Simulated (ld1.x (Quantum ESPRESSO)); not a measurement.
LDA (PZ) TM dataset for At (Z = 85), scalar-relativistic all-electron reference.

```
Element                 : astatine (At)
Generator               : ld1.x (Quantum ESPRESSO) 7.5
Type                    : norm-conserving Troullier–Martins (Kleinman–Bylander form)
Functional              : LDA (PZ)
Relativity              : scalar-relativistic
Frozen core             : [Xe] 4f14
Valence charge          : 17
Reference configuration : 5d10 6s1.5 6p5.5
Partial waves           : 6p (bound): rc 1.65 bohr; 5d (bound): rc 1.90 bohr; 5f channel at 0.05 Ry: rc 1.85 bohr; 6s (bound): rc 1.40 bohr
Local potential         : the s channel
Core correction         : Bessel-smoothed model core, default radius (core density twice the valence density)
```

All-electron outer shells of the reference configuration (LDA (PZ), scalar-relativistic, ld1.x):

```
shell  level (eV)  outermost node (bohr)  outermost maximum (bohr)
   5s     -187.57                   0.43                      0.74
   5p     -117.74                   0.46                      0.81
   5d      -40.51                   0.49                      0.97
   6s      -20.15                   0.93                      1.70
   6p       -7.16                   1.07                      2.16
```

(1) Estimate the cutoffs (Ry, on a coarse ladder) from which the occupation-weighted sum of valence levels, in a spherical-Bessel basis at the reference potential, stays within 10 and 1 mRy of its value at 400 Ry.

(2) Does the potential have ghost states?

(3) Tests: 5d10 6s2 6p5; 5d10 6s2 6p4; 5d10 6s2 6p3; 5d10 6s2 6p2; 5d10 6s2 6p1; 5d10 6s1 6p6; 5d10 6s1 6p5. Which has the largest error in its energy relative to the reference configuration, and how large is it?

Answers

(1) 100 Ry and 180 Ry.

(2) No extra level below or beside the all-electron valence levels (p, d, f, s tested).

(3) 5d10 6s2 6p3, with -8.1 meV (all-electron minus pseudo) on +23.21 eV.

Time and hardware: the run behind this took 3 s of wall time on one thread (processor not recorded).
